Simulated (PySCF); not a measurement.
Checking a proposed structure

A compound C4H9FOSi2 gives the data below (simulated from a calculation) and was assigned the structure `C[C@H]1OC([SiH3])=C1[SiH2]F`.

13C{1H} NMR (computed): δ 168.4 (C), 144.9 (CH2), 141.9 (CH), 108.3 (CH2).

1H NMR (400 MHz, computed): δ 6.56 (m, 1H), 6.54 (m, 1H), 6.44 (m, 1H), 5.37 (m, 1H), 5.24 (m, 1H), 5.18 (m, 1H), 4.98 (s, 3H).

[PySCF 2.14.0 with density-fitted response routines: NMR shieldings at PBE0/pcSseg-1/GIAO; geometry from GFN2-xTB; isolated molecule; no relativistic terms; a single conformation; fast rotation and ring inversion assumed for equivalent nuclei]

References, each an isolated molecule treated in the same way: 1H (σref 31.72), 13C (σref 186.93) vs TMS.

Question: Compare with the shifts computed for the proposed structure, pairing carbons in order of shift.

Answer: Atoms are numbered as in `[CH3:1][C@H:2]1[O:3][C:4]([SiH3:5])=[C:6]1[SiH2:7][F:8]`. Each H is labelled by its parent atom.

| atom | computed for proposal | given list | difference |
| --- | --- | --- | --- |
| C4 | 192.4 | 168.4 | +24.0 |
| C6 | 141.8 | 144.9 | -3.1 |
| C2 | 92.7 | 141.9 | -49.2 |
| C1 | 23.4 | 108.3 | -84.9 |

The rms difference is 50.5 ppm and the largest -84.9 ppm at C1 (methyl carbon). The carbon types in order of shift don't match either: C, C, CH, CH3 for the proposal against C, CH2, CH, CH2 in the data. The proposal doesn't fit.

Question: Which isomer fits?

Answer: `C=C[Si@H](F)C(=C)O[SiH3]`.

Carbon types of the structure: 1 × C, 1 × CH, 2 × CH2, leaving 4 H on heteroatoms. δC 168.4: alkene carbon bearing oxygen; an sp2 carbon further deshielded by the attached heteroatom. δC 144.9: terminal =CH2 carbon; the olefinic region. δC 141.9: alkene CH; the olefinic region. δC 108.3: β carbon of an enol-ether or enamine type C=C; the O or N lone pair pushes π density onto this β carbon and shields it.

Other isomers checked: F[Si@H]1C=C([SiH3])OCC1 (rms 62.2 ppm); COC1=C(C)[Si@@H](F)[SiH2]1 (rms 62.3 ppm).

This is the structure that produced the data.

Splittings by 19F in the carbon and heteronuclear signals aren't shown, as no couplings were computed. Shifts are as computed. Against solution values, carbons near 30 ppm lie about +3 ppm off and those near 130 ppm about +5 ppm. Of 1211 compounds with measured shifts, 218 miss one by over three times the rms of a fit or turn the order of signals round; such compounds aren't used in these exercises. Multiplicities follow the n + 1 count of equivalent neighbours, as no J values were calculated; m marks all less simple cases, F and P coupling included.

Run times: 4 timed runs behind this (PBE0/pcSseg-1 NMR shielding; inputs of 17 atoms) took 30 to 57 s of wall time each, on one thread of Arm Neoverse N1 or Arm Neoverse V1. The hosts were shared with other jobs.
